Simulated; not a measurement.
All-electron atom: Md53+ in [Kr] 4d10 4f2 (the NIST ground configuration).

Calculated with a radial shooting solver on a logarithmic mesh with Libxc functionals: scalar-relativistic Kohn-Sham, LB94 model potential, spin-polarised, spherical densities, finite nucleus; open shells are filled with parallel spins first (spin-orbit coupling, left out, can overturn this in heavy ions); Fermi nuclear charge, rms radius 5.89 fm (estimated from 0.836 A^(1/3) + 0.57 fm).

Energy parts (hartree):
| part | energy |
|---|---|
| kinetic | 41830.5004 |
| electron-nucleus | -82121.4815 |
| Hartree | 7100.3269 |
(The LB94 potential has no energy functional, so no total or exchange-correlation energy is given.)

Orbitals (lengths in bohr, moments of r in powers of bohr; r(max) is where P^2 peaks):
orbital,occ.,eigenvalue (hartree),r(max),<r^4>
1s up,1,-5487.181,0.006767,1.163e-07
1s down,1,-5487.181,0.006767,1.163e-07
2s up,1,-1144.361,0.04149,0.00001513
2s down,1,-1144.366,0.04149,0.00001513
2p up,3,-935.1675,0.03656,0.00001535
2p down,3,-935.1721,0.03656,0.00001535
3s up,1,-368.6832,0.1181,0.0005178
3s down,1,-368.6700,0.1181,0.0005172
3p up,3,-311.5405,0.1232,0.0006591
3p down,3,-311.5137,0.1232,0.0006580
3d up,5,-269.5065,0.1011,0.0005088
3d down,5,-269.4911,0.1011,0.0005078
4s up,1,-160.7968,0.2551,0.008346
4s down,1,-160.5924,0.2551,0.008357
4p up,3,-140.8097,0.2741,0.01127
4p down,3,-140.6217,0.2742,0.01129
4d up,5,-124.3370,0.2716,0.01211
4d down,5,-124.1513,0.2717,0.01214
4f up,2,-109.8004,0.2223,0.009065
4f down,0,-109.6203,0.2221,0.009081

The highest occupied level is 4f up at -2987.8 eV. The electron density at the nucleus is 1.497e+07 e/bohr^3 (large components only). Summed over all electrons, <r^2> = 2.108 bohr^2, which gives a Langevin (diamagnetic) susceptibility term of -1.67 x 10^-6 cm^3/mol. Spin moment in Bohr magnetons: 2. For comparison, the ionisation energy in NIST's Atomic Spectra Database is 2950 eV (theoretical). In exact Kohn-Sham theory the highest level is minus the ionisation energy, but local and semilocal functionals leave it too shallow, through self-interaction and a potential that decays too fast; potentials with the right tail come closer.

Timing: the run behind this took 0.21 s (wall time) on one thread (processor not recorded).
